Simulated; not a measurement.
Reactions of CH₈Si₂Te (`[SiH3]C[SiH2][TeH]`).

Program: an electronic-structure code. Geometries: PBE0-D4/def2-TZVP. ΔE: electronic, gas phase. CBS: MP2 limit from def2 TZ/QZ plus the TZ coupled-cluster correction, frozen cores. This one scheme is used for every species. DFT in def2-TZVPP. Triplets are unrestricted, without spin–orbit coupling. def2 core potentials past Kr. For In, Te outer-core shells are correlated without core-valence functions, which leaves a few kJ/mol of doubt a bond. One conformer a species, not always the lowest.

| reaction | B2PLYP (kJ/mol) | ωB97X-V (kJ/mol) | r2SCAN-D4 (kJ/mol) | CCSD/CBS(def2) (kJ/mol) | CCSD(T)/CBS(def2) (kJ/mol) |
| --- | --- | --- | --- | --- | --- |
| `[SiH3]C[SiH2][TeH]` + `[BH2][AlH][CH2][SiH3]` → `[SiH3][CH2][AlH][TeH]` + `B[SiH2]C[SiH3]` | -75 | -71 | -75 | -72 | -72 |
| `[SiH3]C[SiH2][TeH]` + H₂O → `OC[SiH2][TeH]` + SiH₄ | 112 | 113 | 117 | 126 | 128 |
| `[SiH3]C[SiH2][TeH]` → `C[SiH2][Te][SiH3]` | -62 | -59 | -63 | -61 | -62 |
| `[SiH3]C[SiH2][TeH]` + `N[SiH](O)F` → `N[SiH2][TeH]` + `O[SiH](F)C[SiH3]` | 15 | 17 | 16 | 20 | 21 |
| `[SiH3]C[SiH2][TeH]` + `CCOCN` → `CC[SiH2][TeH]` + `NCOC[SiH3]` | 45 | 46 | 49 | 48 | 48 |
| `[SiH3]C[SiH2][TeH]` → `[CH2]` (triplet) + `[SiH3][SiH2][TeH]` | 466 | 486 | 451 | 468 | 479 |
| `[SiH3]C[SiH2][TeH]` → `[SiH3]C([SiH3])[TeH]` | 93 | 95 | 99 | 91 | 89 |
| `[SiH3]C[SiH2][TeH]` + `C=N` → `C=N[SiH2][TeH]` + `C[SiH3]` | -48 | -39 | -44 | -38 | -37 |
| `[SiH3]C[SiH2][TeH]` + `CCCCl` → `CCC[TeH]` + `[SiH3]C[SiH2]Cl` | -61 | -54 | -55 | -60 | -58 |
| `[SiH3]C[SiH2][TeH]` + `[CH3][In]([NH2])[CH]=O` → `[CH3][In]([NH2])[SiH2][TeH]` + `O=CC[SiH3]` | -50 | -51 | -52 | -52 | -51 |

Largest T1 diagnostic: 0.016, for `[CH3][In]([NH2])[CH]=O`.

Wall times of runs on species here (3 to 14 atoms): PBE0-D4/def2-TZVPP single point (26 runs), 0.2 to 10 s each on 2 to 4 threads, plus one NVIDIA H100 GPU for one of the runs; CCSD(T)/def2-TZVPP single point (26 runs), 0.3 s to 9.5 min each on 2 to 4 threads, plus one NVIDIA H100 GPU for 2 of the runs. They ran on various AMD EPYC, Arm Neoverse and Intel Xeon processors (where recorded). Some hosts and some GPUs were shared, and the program was a development build.
